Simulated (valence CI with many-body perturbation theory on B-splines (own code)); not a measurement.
Which ion has this spectrum?

A relativistic CI+MBPT calculation for an atom or ion with 39 electrons gives these levels (cm⁻¹):

```
  J  Parity        E     g
3/2    even        0  0.76
5/2    even   845326  1.06
3/2    even   872334  1.15
9/2    even   897572  1.02
7/2    even   901097  1.03
1/2    even   901417  1.76
5/2    even  1025875  1.19
7/2    even  1734256  1.14
9/2    even  1762618  1.13
3/2    even  1783817  1.09
```

The energies are calculated, and their last digits are not significant.

(1) Which is it?
A. Rf65+
B. Lr64+
C. Bh68+
D. Db66+

## Answers

(1) A. Rf65+, ground level (4d3/2^3) J=3/2.

Time and hardware: the run behind this took 60 s of wall time on one thread of Arm Neoverse V1. The host was shared with other jobs.
